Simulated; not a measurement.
C₁₃H₃₀Si₁₃⁻, a nanocrystal cut from zinc blende SiC (hydrogen-capped). The state is a doublet with charge -1. Geometry PBE-D4/def2-SVP, that of the neutral singlet; atoms count from 1.

Cartesian coordinates in Å:
```
Si -0.803 -1.345 -1.791
Si 2.235 -0.825 -2.253
Si 0.103 0.826 -3.843
Si -1.228 1.681 -1.153
Si 1.809 2.210 -1.612
Si 1.312 -2.998 -0.207
Si -1.743 -3.516 0.244
Si -2.151 -0.491 0.891
Si -0.040 -2.141 2.483
Si 0.877 0.032 0.430
Si 0.460 3.064 1.072
Si -0.466 0.887 3.122
Si -2.593 2.534 1.521
C 0.518 -0.857 -3.071
C -0.409 -3.038 -1.018
C 2.614 -2.522 -1.498
C -0.840 -0.031 -0.412
C 2.176 0.493 -0.885
C 0.101 2.108 -2.445
C -1.253 2.967 0.250
C 1.767 3.502 -0.227
C 1.250 -1.685 1.165
C -1.731 -2.201 1.611
C -2.158 0.839 2.253
C -0.070 -0.821 3.842
C 0.823 1.350 1.806
H -2.154 -1.404 -2.465
H 3.285 -0.459 -3.277
H -1.247 0.778 -4.516
H 1.126 1.191 -4.892
H -2.583 1.643 -1.822
H 2.859 2.571 -2.637
H 1.630 -4.351 0.387
H -3.098 -3.574 -0.419
H -1.456 -4.881 0.822
H -3.513 -0.544 0.238
H 0.281 -3.495 3.073
H 0.442 4.102 2.171
H -0.482 1.928 4.218
H -3.951 2.490 0.862
H -2.646 3.580 2.608
H 0.519 -1.627 -3.877
H -0.403 -3.797 -1.834
H 2.646 -3.290 -2.301
H 3.620 -2.503 -1.025
H 3.171 0.527 -0.385
H -0.146 3.105 -2.878
H -1.494 3.959 -0.196
H 1.550 4.504 -0.656
H 2.767 3.564 0.256
H 2.251 -1.638 1.653
H -2.512 -2.461 2.362
H -2.937 0.563 3.000
H -0.829 -1.089 4.609
H 0.916 -0.790 4.355
H 1.827 1.379 2.290
```

Single mean-field runs in def2-SVP are fitted with def2-universal-jkfit. The highest occupied level of the charge -1 doublet lies above zero (up to 1.75 eV). By energy differences it is unbound by 0.62 eV (vertical, against the charge 0 singlet, at PBE0-D4/def2-SVP) and held by the finite basis.

**Question.** Estimate the Mulliken populations of the heavy atoms from the PBE0/def2-SVP orbitals of the program.

**Answer.** 
| atom | charge (e) | spin (α − β) |
| --- | --- | --- |
| Si1 | 0.53 | 0.16 |
| Si2 | 0.50 | 0.08 |
| Si3 | 0.42 | 0.11 |
| Si4 | 0.53 | 0.16 |
| Si5 | 0.50 | 0.08 |
| Si6 | 0.51 | 0.06 |
| Si7 | 0.47 | 0.06 |
| Si8 | 0.50 | 0.16 |
| Si9 | 0.46 | 0.08 |
| Si10 | 0.44 | 0.21 |
| Si11 | 0.51 | 0.06 |
| Si12 | 0.46 | 0.08 |
| Si13 | 0.47 | 0.06 |
| C14 | -0.60 | -0.04 |
| C15 | -0.62 | -0.04 |
| C16 | -0.41 | -0.02 |
| C17 | -0.74 | -0.09 |
| C18 | -0.54 | -0.05 |
| C19 | -0.60 | -0.04 |
| C20 | -0.62 | -0.04 |
| C21 | -0.41 | -0.02 |
| C22 | -0.52 | -0.03 |
| C23 | -0.60 | -0.02 |
| C24 | -0.60 | -0.02 |
| C25 | -0.41 | -0.01 |
| C26 | -0.52 | -0.03 |
Mulliken values depend strongly on the basis.

**Question.** Where does the spin sit?

**Answer.** Summed by element: Si 1.36, C -0.45, H 0.09, of 1 unpaired in all. Largest on single atoms: Si10 0.21, Si8 0.16, Si1 0.16.

**Question.** And the Mayer bond orders between heavy atoms (over 0.3)?

**Answer.** Si1–C14 0.86 (1.90 Å); Si1–C15 0.90 (1.90 Å); Si1–C17 0.92 (1.91 Å); Si2–C14 0.92 (1.90 Å); Si2–C16 0.96 (1.89 Å); Si2–C18 0.95 (1.90 Å); Si3–C14 0.93 (1.90 Å); Si3–C19 0.93 (1.90 Å); Si4–C17 0.92 (1.91 Å); Si4–C19 0.86 (1.90 Å); Si4–C20 0.90 (1.90 Å); Si5–C18 0.95 (1.90 Å); Si5–C19 0.92 (1.90 Å); Si5–C21 0.96 (1.89 Å); Si6–C15 0.94 (1.90 Å); Si6–C16 0.96 (1.89 Å); Si6–C22 0.93 (1.90 Å); Si7–C15 0.95 (1.90 Å); Si7–C23 0.93 (1.90 Å); Si8–C17 0.93 (1.91 Å); Si8–C23 0.87 (1.90 Å); Si8–C24 0.87 (1.90 Å); Si9–C22 0.94 (1.90 Å); Si9–C23 0.93 (1.90 Å); Si9–C25 0.96 (1.89 Å); Si10–C17 0.92 (1.91 Å); Si10–C18 0.92 (1.91 Å); Si10–C22 0.88 (1.91 Å); Si10–C26 0.88 (1.91 Å); Si11–C20 0.94 (1.90 Å); Si11–C21 0.96 (1.89 Å); Si11–C26 0.93 (1.90 Å); Si12–C24 0.93 (1.90 Å); Si12–C25 0.96 (1.89 Å); Si12–C26 0.94 (1.90 Å); Si13–C20 0.95 (1.90 Å); Si13–C24 0.93 (1.90 Å).
